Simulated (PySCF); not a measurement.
**Radial density of Po⁺ (polonium, charge +1)**

B3LYP, [Xe] 4f14 5d10 6s1 6p3 7s1, high-spin 6S determinant (an excited configuration). Calculation: PySCF 2.14, in aug-cc-pwCVDZ-PP with ECP60MDF (6s5p4d1f, 48 functions); a scalar-relativistic core potential. This is the valence pseudo-density: the core potential removes the inner electrons and smooths the orbitals near the nucleus.

```csv
r (bohr),4πr²ρ (e/bohr),4πr²(ρα − ρβ)
0.00931,1.953e-05,0.0000
0.0157,5.154e-05,0.0000
0.0264,0.0001206,0.0000
0.0443,0.0002131,0.0000
0.0746,0.0003155,0.0000
0.125,0.001597,0.0001
0.211,0.02101,0.0009
0.355,0.5931,0.0340
0.597,11.71,0.4901
1.00,20.92,-0.0347
1.69,5.787,1.9883
2.84,1.498,1.4068
4.78,0.3499,0.3497
8.04,0.04015,0.0401
13.5,2.673e-05,0.0000
```

Energies and moments cover only the electrons outside the core potential. Spin-orbit coupling, which splits the p, d and f shells strongly at this Z, is absent. Spin-orbit coupling is strong in this species (close to jj coupling), so the high-spin LS determinant is a model state, not a physical level. The outer electron is Rydberg-like, and this basis confines it to a smaller radius and binds it less than a complete one would.

(1) Where is the radial spin density 4πr²(ρα − ρβ) most negative, and why is it negative at all?

Answers

(1) Around r = 1.00 bohr, down to -0.0347 e/bohr: exchange with the open shell polarises the paired shells in an unrestricted calculation.
